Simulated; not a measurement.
Si₃C₅, relaxed as a singlet with RKS PBE-D4/def2-SVP, starting from the GFN1-xTB geometry. Force threshold 0.02 eV/Å.

The structure comes from a short search, and lower isomers may exist.

Start:

```xyz
8

Si    0.2012    2.8550    0.0795
Si   -1.4879    0.1406   -1.6934
Si    1.1933   -1.8914    1.4447
C     0.9436   -0.1110    1.0702
C    -0.4548    1.3083   -0.5839
C     0.4453    0.8866    0.4544
C    -0.7833   -1.3195   -0.8093
C    -0.0574   -1.8685    0.0377
```

Question: Estimate the energy that the relaxation releases and the steps that it takes.

Answer: 0.72 eV, in 11 steps; 12 s on 4 threads of Arm Neoverse V1 on a shared host. No frequencies were taken in this run, so the end may be a saddle point.

Question: Does the start keep its bonding and symmetry?

Answer: Bonds formed: C4–C8 (atoms count from 1). The end is the same structure that another start reached. Point group Cs at the start, Cs at the end, both within 0.05 Å.

Question: Predict the relaxed structure.

Answer: 
Cartesian coordinates in Å:
```
Si 0.2615 2.7659 0.1478
Si -1.5710 0.0993 -1.7783
Si 1.2933 -1.9398 1.5641
C 0.7555 -0.3784 0.8726
C -0.4704 1.2097 -0.5945
C 0.4146 0.9138 0.4201
C -0.7565 -1.1636 -0.7934
C 0.0731 -1.5069 0.1616
```
Bond lengths: 6 × C–Si 1.79 to 1.96 Å; 4 × C–C 1.31 to 1.50 Å.
